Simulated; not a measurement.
The structure below was handed to an optimiser as a first guess. [TaF4]−, multiplicity 1.

```xyz
5

Ta     0.0024     0.0026     0.0016
F     -0.0032     0.0252     2.2638
F      2.1702    -0.0271    -0.7583
F     -1.0712     1.8250    -0.7345
F     -1.0982    -1.8257    -0.7727
```
Charge -1, spin multiplicity 1.

Question: Where does a relaxation with PBE0/def2-TZVPD with def2 ECPs, unrestricted take it?

Answer: After 11 energy evaluations the energy has fallen by 105.6 kcal/mol and the intended bonds are there, in a shape that is square planar. The end point (D4h): minimum.

Final distances Ta1–F2 1.909 Å, Ta1–F3 1.909 Å, Ta1–F4 1.909 Å, Ta1–F5 1.909 Å; angles at Ta1 90, 90, 90, 90, 180, 180°.

No other multiplicity that converged ends lower. At the end point <S²> = 0.00. Spin–orbit coupling is left out, which matters for heavy atoms. Bonds are judged by distance (1.2 times the sum of covalent radii, 1.32 for bridging hydrogen, 1.5 where pieces are held stiffly; atoms across a flat four-ring of two O, N, S or halogen bridges, and doubly bridged s-block atoms, are not joined).
